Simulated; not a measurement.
**Which method gave which barrier?**

Saddle point of C3H16GaNSi2, closed shell (C₃H₉Ga ([CH3][Ga]([CH3])[CH3]) + Si₂NH₇ ([SiH3][NH][SiH3]) → C₂H₁₂GaNSi₂ ([CH3][Ga]([CH3])[N]([SiH3])[SiH3]) + CH₄; bonds formed: C2–H5; dative contacts that become bonds: Ga1–N6; bonds broken: Ga1–C2, H5–N6), PBE0-D4/def2-TZVP structure:

```xyz
23
angstrom
Ga -0.6529 -0.7439 -0.1466
C 1.3738 -1.6097 0.0209
C -1.2421 -0.8567 -2.0197
C -1.6674 -1.1742 1.4823
H 1.0911 -0.2011 0.1144
N 0.5132 0.9729 0.1506
Si 0.8289 1.9393 -1.2576
Si 0.4654 1.6676 1.7417
H 1.8936 -1.6950 0.9783
H 0.8586 -2.5699 -0.1229
H 2.1016 -1.5405 -0.7911
H -0.3964 -0.9033 -2.7070
H -1.8518 0.0085 -2.2895
H -1.8532 -1.7498 -2.1683
H -2.2476 -2.0877 1.3324
H -2.3696 -0.3738 1.7268
H -1.0106 -1.3240 2.3405
H -0.4141 2.5572 -1.7967
H 1.4142 1.0647 -2.3092
H 1.7919 3.0289 -0.9400
H -0.8853 2.1979 2.0753
H 0.8133 0.6111 2.7294
H 1.4458 2.7815 1.8563
```

Computed with an electronic-structure code (basis: def2-TZVPP, with def2-QZVPP for the basis limit); correlated methods freeze the cores. Filled d shells of the heavier atoms are correlated. The def2 sets are not built for correlating such inner shells, so the correlated values are less sure here. Extrapolation: Hartree–Fock as exp(−7.88 √X), correlation as X^−2.97. Four methods, as single points on the PBE0-D4 structures, gave these electronic barriers from the start structure: 20.31, 23.25, 26.50, 36.95 kcal/mol.

The methods were, in alphabetical order, CCSD(T), HF, PBE-D4, PBE0-D4. Which gave which? (A judgement: the text doesn't fix the answer.)

By the calculation: PBE-D4 20.31; PBE0-D4 23.25; CCSD(T) 26.50; HF 36.95 kcal/mol. For comparison, CCSD(T) at an estimated basis limit (MP2 extrapolated from triple and quadruple zeta, plus CCSD(T) − MP2 in triple zeta) gives 25.90 kcal/mol.

No T1 diagnostic of these runs exceeds 0.012. The start structure is not quite a true minimum (one mode of 32i cm⁻¹).

The step is the kind of exchange with an N–H group that builds nitride films in atomic layer and chemical vapour deposition. Here a small cluster stands in for the surface site.

Labels in which every atom is bracketed show which atoms are joined, not bond orders.

For scale, one of the runs: CCSD(T)/def2-TZVPP, 480 basis functions, launched by `dft run in.yaml --threads 4 --pin off --events-out ev --progress --plain --max-ram 66560MiB --backend cuda --devices 0, --max-vram 37GiB`. The run took 39 s on 4 CPU threads of an AMD EPYC 7R13 and a share of one NVIDIA H100 (shared host), with 1.2 GiB of host memory at its peak.
